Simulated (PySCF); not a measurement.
**Correlation energy of Pu⁷⁹⁺ (plutonium, charge +79)**

[Ne] 3s2 3p3, high-spin 4S determinant. Calculation: PySCF 2.14, in an uncontracted even-tempered set (16 s from 29 bohr⁻², ratio 2.5; 10 p from 37 bohr⁻², ratio 2.5; 4 d from 140 bohr⁻², ratio 2.7; 4 f from 210 bohr⁻², ratio 2.7); the non-relativistic Hamiltonian (point nucleus). Frozen: 1s2; 13 electrons correlated; the 17 highest virtual orbitals of each spin left out.

```csv
level,correlation energy (mhartree)
CCSD,-542.08
(T),-0.48
CCSD(T),-542.56
```

Diagnostics: T1 = 9.4e-05, D1 = 0.0003, largest double amplitude 0.017.

A non-relativistic calculation at this Z misses sizeable relativistic shifts. Spin-orbit coupling is strong in this species (close to jj coupling), so the high-spin LS determinant is a model state, not a physical level.

Cost of the coupled-cluster step: roughly 30 core-seconds, for 13 correlated electrons.

Iterations:

```
CC2 = 0
CCSD nocc = (np.int64(8), np.int64(5)), nmo = (76, 76)
frozen orbitals [[0, 77, 78, 79, 80, 81, 82, 83, 84, 85, 86, 87, 88, 89, 90, 91, 92, 93], [0, 77, 78, 79, 80, 81, 82, 83, 84, 85, 86, 87, 88, 89, 90, 91, 92, 93]]
max_cycle = 100
direct = 0
conv_tol = 1e-08
conv_tol_normt = 1e-06
diis_space = 8
diis_start_cycle = 0
Init t2, MP2 energy = -0.524928120266713
Init E_corr(UCCSD) = -0.524928120266739
cycle = 1  E_corr(UCCSD) = -0.53916061110617  dE = -0.0142324908  norm(t1,t2) = 0.00643553
cycle = 2  E_corr(UCCSD) = -0.541566541205052  dE = -0.0024059301  norm(t1,t2) = 0.00117523
cycle = 3  E_corr(UCCSD) = -0.542085011671362  dE = -0.000518470466  norm(t1,t2) = 0.000221263
cycle = 4  E_corr(UCCSD) = -0.542082855168777  dE = 2.15650258e-06  norm(t1,t2) = 3.77676e-06
cycle = 5  E_corr(UCCSD) = -0.542082857178075  dE = -2.00929839e-09  norm(t1,t2) = 1.15357e-08
UCCSD converged
E(UCCSD) = -18849.98033701171  E_corr = -0.5420828571780755
UCCSD(T) correction = -0.000479980344049369
```

At this charge a non-relativistic calculation is a model, useful for the Z dependence of the correlation energy.

Spin-orbit coupling is strong in this species, so the high-spin LS determinant is a model state.
